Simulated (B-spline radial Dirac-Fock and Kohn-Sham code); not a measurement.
The computed values come from an atomic code on a B-spline grid: relaxed Dirac-Fock hole states (ΔSCF) with Breit and QED corrections and a finite nucleus. Free atoms and ions in their tabulated ground configurations, energies from the vacuum level.

**Question.** Order these levels by binding energy, lowest first.
A. Ir⁺ 4s
B. Lr 5s
C. Re 4s
D. Gd⁶⁺ 4s
E. Pt²⁺ 4p3/2
F. Ta⁶⁺ 4s

**Answer.** D (486.0 eV), B (527.3 eV), E (555.4 eV), C (641.4 eV), F (669.6 eV), A (717.0 eV).

**Question.** Order these levels by binding energy, lowest first.
A. Rb 3d5/2
B. Se⁶⁺ 3d5/2
C. Re⁵⁺ 4f7/2
D. Ti⁷⁺ 3s
E. Cf²⁺ 5d5/2
F. W⁴⁺ 4f5/2

**Answer.** F (87.47 eV), C (113.1 eV), A (115.9 eV), E (148.1 eV), B (153.2 eV), D (192.3 eV).

**Question.** Order these levels by binding energy, lowest first.
A. Ho 4d3/2
B. B 1s
C. Ra³⁺ 5d5/2
D. Br⁵⁺ 3d5/2
E. Pa⁷⁺ 5d3/2
F. Fm⁷⁺ 6p3/2

**Answer.** C (100.1 eV), F (117.4 eV), D (151.0 eV), A (177.1 eV), E (193.2 eV), B (200.8 eV).

**Question.** Order these levels by binding energy, lowest first.
A. Pr 4f
B. Nb 4d
C. Ru 5s
D. La 5d
E. Dy 4f
F. Ta 6s

**Answer.** A (4.30 eV), B (5.38 eV), D (5.61 eV), E (5.72 eV), C (5.93 eV), F (6.56 eV).

**Question.** Order these levels by binding energy, lowest first.
A. Hg⁴⁺ 1s
B. Ts 1s
C. No²⁺ 1s
D. Am⁴⁺ 1s
E. Rf 1s
F. Ac⁴⁺ 1s

**Answer.** A (83159.4 eV), F (106796.8 eV), D (125021.2 eV), C (149220.1 eV), E (156804.3 eV), B (215422.5 eV).
